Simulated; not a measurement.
Ti, 22 electrons, occupied as [Ar] 4s2 5s2 (not the ground configuration). Method: non-relativistic Kohn-Sham, PBE, spin-unpolarised, spherical densities, point nucleus; computed with a radial shooting solver on a logarithmic mesh with Libxc functionals.

Local quantities along the radius. ELF = 1/(1 + alpha^2) is the electron localisation function; alpha = (tau - tau_W)/tau_unif compares the Pauli kinetic energy density with that of the uniform gas; r v_xc is r times the local exchange-correlation potential (hartree bohr); s = |grad rho|/(2 (3 pi^2)^(1/3) rho^(4/3)) is the reduced gradient; -r V(r) is the screened charge that the Kohn-Sham potential presents (atomic units).

| r (bohr) | ELF | alpha | r v_xc | s | -r V(r) |
|---|---|---|---|---|---|
| 0.004718 | 1.000 | 0.01515 | -0.1183 | 0.3957 | 21.69 |
| 0.005449 | 1.000 | 0.01583 | -0.1304 | 0.3999 | 21.64 |
| 0.006293 | 1.000 | 0.01664 | -0.1441 | 0.4048 | 21.58 |
| 0.007267 | 1.000 | 0.01763 | -0.1594 | 0.4105 | 21.50 |
| 0.00846 | 1.000 | 0.01893 | -0.1775 | 0.4175 | 21.42 |
| 0.00977 | 1.000 | 0.02048 | -0.1966 | 0.4254 | 21.32 |
| 0.01128 | 1.000 | 0.02242 | -0.2178 | 0.4346 | 21.21 |
| 0.01303 | 0.999 | 0.02489 | -0.2409 | 0.4454 | 21.09 |
| 0.01505 | 0.999 | 0.02810 | -0.2661 | 0.4581 | 20.94 |
| 0.01738 | 0.999 | 0.03234 | -0.2930 | 0.4732 | 20.77 |
| 0.02023 | 0.999 | 0.03840 | -0.3232 | 0.4921 | 20.57 |
| 0.02337 | 0.998 | 0.04639 | -0.3530 | 0.5134 | 20.35 |
| 0.02699 | 0.997 | 0.05770 | -0.3833 | 0.5386 | 20.11 |
| 0.03117 | 0.995 | 0.07418 | -0.4133 | 0.5685 | 19.83 |
| 0.03599 | 0.990 | 0.09896 | -0.4419 | 0.6036 | 19.52 |
| 0.04157 | 0.981 | 0.1375 | -0.4681 | 0.6442 | 19.17 |
| 0.04839 | 0.960 | 0.2037 | -0.4914 | 0.6923 | 18.76 |
| 0.05589 | 0.913 | 0.3081 | -0.5085 | 0.7400 | 18.33 |
| 0.06455 | 0.812 | 0.4804 | -0.5201 | 0.7821 | 17.86 |
| 0.07454 | 0.638 | 0.7535 | -0.5268 | 0.8027 | 17.35 |
| 0.08609 | 0.438 | 1.133 | -0.5297 | 0.7769 | 16.79 |
| 0.1002 | 0.299 | 1.532 | -0.5303 | 0.6748 | 16.14 |
| 0.1157 | 0.265 | 1.665 | -0.5398 | 0.5215 | 15.49 |
| 0.1337 | 0.323 | 1.448 | -0.5834 | 0.3772 | 14.82 |
| 0.1544 | 0.466 | 1.071 | -0.6603 | 0.3008 | 14.13 |
| 0.1783 | 0.638 | 0.7527 | -0.7416 | 0.2996 | 13.41 |
| 0.2059 | 0.766 | 0.5533 | -0.8102 | 0.3514 | 12.65 |
| 0.2397 | 0.834 | 0.4466 | -0.8586 | 0.4430 | 11.82 |
| 0.2768 | 0.850 | 0.4207 | -0.8745 | 0.5588 | 11.03 |
| 0.3197 | 0.813 | 0.4803 | -0.8558 | 0.7037 | 10.24 |
| 0.3692 | 0.660 | 0.7177 | -0.8042 | 0.8679 | 9.449 |
| 0.4264 | 0.342 | 1.386 | -0.7377 | 0.9801 | 8.663 |
| 0.4924 | 0.136 | 2.518 | -0.6623 | 0.8503 | 7.870 |
| 0.5733 | 0.138 | 2.498 | -0.6323 | 0.4345 | 7.064 |
| 0.6621 | 0.369 | 1.307 | -0.7956 | 0.2225 | 6.477 |
| 0.7646 | 0.715 | 0.6308 | -0.9079 | 0.2692 | 5.847 |
| 0.883 | 0.853 | 0.4158 | -0.9805 | 0.4158 | 5.222 |
| 1.02 | 0.866 | 0.3936 | -0.9879 | 0.5999 | 4.613 |
| 1.187 | 0.789 | 0.5176 | -0.9294 | 0.8290 | 4.011 |
| 1.371 | 0.558 | 0.8897 | -0.8335 | 1.062 | 3.497 |
| 1.583 | 0.247 | 1.744 | -0.7398 | 1.208 | 3.055 |
| 1.829 | 0.128 | 2.613 | -0.6659 | 1.091 | 2.678 |
| 2.112 | 0.190 | 2.064 | -0.6696 | 0.8512 | 2.406 |
| 2.439 | 0.486 | 1.029 | -0.7298 | 0.8590 | 2.216 |
| 2.839 | 0.659 | 0.7194 | -0.7163 | 1.154 | 1.965 |
| 3.279 | 0.264 | 1.669 | -0.6335 | 1.540 | 1.682 |
| 3.787 | 0.033 | 5.405 | -0.5610 | 1.600 | 1.424 |
| 4.374 | 0.018 | 7.351 | -0.5072 | 0.7256 | 1.189 |
| 5.051 | 0.117 | 2.753 | -0.6647 | 0.2001 | 1.169 |
| 5.833 | 0.717 | 0.6277 | -0.7420 | 0.3650 | 1.081 |
| 6.791 | 0.983 | 0.1322 | -0.8136 | 0.7611 | 1.008 |
| 7.843 | 0.999 | 0.03451 | -0.8114 | 1.298 | 0.9093 |
| 9.058 | 1.000 | 0.01053 | -0.6553 | 2.070 | 0.6967 |
| 10.46 | 1.000 | 0.003465 | -0.5332 | 3.230 | 0.5476 |
| 12.08 | 1.000 | 0.001130 | -0.4532 | 5.294 | 0.4572 |
| 13.95 | 1.000 | 0.0003562 | -0.3452 | 9.428 | 0.3460 |
| 16.24 | 1.000 | 0.00009987 | -0.2152 | 19.11 | 0.2154 |
| 18.76 | 1.000 | 0.00002721 | -0.1181 | 41.23 | 0.1181 |

On this mesh the ELF has minima near r = 0.12, 0.49, 1.8, 4.4 bohr, which separate the shells, and maxima near 0.28 (0.85), 1.0 (0.87), 2.8 (0.66).

Time and hardware: the run behind this took 0.08 s of wall time on one thread of Intel Xeon Platinum 8488C. The host was shared with other jobs.
